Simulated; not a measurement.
Results of a calculation; reference values are marked as such.
Li III, configuration 1s0.5 2s0.5 (fractional occupations, a model configuration). Code: a radial shooting solver on a logarithmic mesh with Libxc functionals. Model: scalar-relativistic Kohn-Sham, LDA (Slater exchange, Perdew-Wang correlation), spin-polarised, spherical densities, point nucleus; open shells are filled with parallel spins first.

Unscreened Slater integrals over Kohn-Sham orbitals (cm^-1). They are taken over the spin-up orbitals.

integral    value
F0(2s,2s)   94110
F0(2s,1s)  130930
G0(2s,1s)   12490
F0(1s,1s)  417700

Cost: the calculation behind this took 0.02 s of wall time on one thread (processor not recorded).
